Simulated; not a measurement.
All-electron atom: Am31+ in [Kr] 4d10 4f14 5s2 5p2. Calculated with a radial shooting solver on a logarithmic mesh with Libxc functionals: scalar-relativistic Kohn-Sham, MS2 meta-GGA, spin-polarised, spherical densities, finite nucleus; open shells are filled with parallel spins first (spin-orbit coupling, left out, can overturn this in heavy ions); meta-GGA in the generalised Kohn-Sham scheme; Fermi nuclear charge, rms radius 5.9048 fm.

Unscreened Slater integrals over Kohn-Sham orbitals (eV). They are taken over the spin-up orbitals.

integral,value
"F0(5p,5p)",38.587
"F2(5p,5p)",20.811
"F0(5p,5s)",40.078
"G1(5p,5s)",26.690
"F0(5p,4f)",46.980
"F2(5p,4f)",15.686
"G2(5p,4f)",4.7624
"G4(5p,4f)",4.4958
"F0(5p,4d)",46.724
"F2(5p,4d)",16.118
"G1(5p,4d)",4.5499
"G3(5p,4d)",4.6666
"F0(5s,5s)",41.868
"F0(5s,4f)",50.098
"G3(5s,4f)",5.8462
"F0(5s,4d)",49.799
"G2(5s,4d)",6.0243
"F0(4f,4f)",76.336
"F2(4f,4f)",39.887
"F4(4f,4f)",25.885
"F6(4f,4f)",18.890
"F0(4f,4d)",74.073
"F2(4f,4d)",36.963
"F4(4f,4d)",23.998
"G1(4f,4d)",39.746
"G3(4f,4d)",26.748
"G5(4f,4d)",19.448
"F0(4d,4d)",73.059
"F2(4d,4d)",37.297
"F4(4d,4d)",25.244

Derived for the open shells (J is the average intra-shell exchange parameter used in DFT+U). 5p: J = F2/5 = 4.162 eV.

Cost: the run behind this took 0.21 s of wall time on one thread (processor not recorded).
